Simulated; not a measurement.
A structure relaxed at r2SCAN-D4/def2-SVP, charge 1, doublet:

```csv
atom,x (Å),y (Å),z (Å)
C1,-0.142,1.137,2.714
C2,1.822,0.478,-1.288
C3,-0.068,-1.774,-1.023
C4,0.758,0.446,-2.333
C5,-1.942,-0.869,-0.117
C6,1.406,-0.921,0.588
C7,1.852,-0.871,-0.820
C8,1.083,-1.648,-1.800
C9,0.148,-1.636,0.510
C10,0.784,-0.827,-2.929
C11,-1.059,0.273,2.869
C12,-2.339,0.214,0.714
C13,-0.507,0.573,-1.592
C14,-1.099,-0.744,-1.254
C15,-0.655,1.567,-0.462
C16,0.564,1.929,0.276
C17,1.654,0.449,1.082
C18,-1.168,-1.410,1.024
C19,1.747,1.284,-0.148
C20,-1.779,1.419,0.340
C21,0.719,1.379,1.695
C22,-1.779,-0.446,1.955
```

(1) Give its formula.

(2) Summarise the bond lengths by kind (pairs closer than 1.2 times the sum of covalent radii, bridged metal pairs left out).

## Answers

(1) the cluster C22⁺.

(2) 31 × C–C 1.27 to 1.55 Å.

The charge 1 doublet is spin-contaminated (final ⟨S²⟩ up to 2.06, 0.75 for a pure state). Another isomer (doublet) lies 3.08 eV lower at PBE0-D4/def2-TZVP; other spin states weren't run for this one.

The r2SCAN-D4/def2-SVP relaxation behind this (22 atoms in its input) took 50 s of wall time on one NVIDIA H100 GPU, with 2 threads of AMD EPYC 7R13. The host and GPU were shared, so the time is rough. The program was a development build.
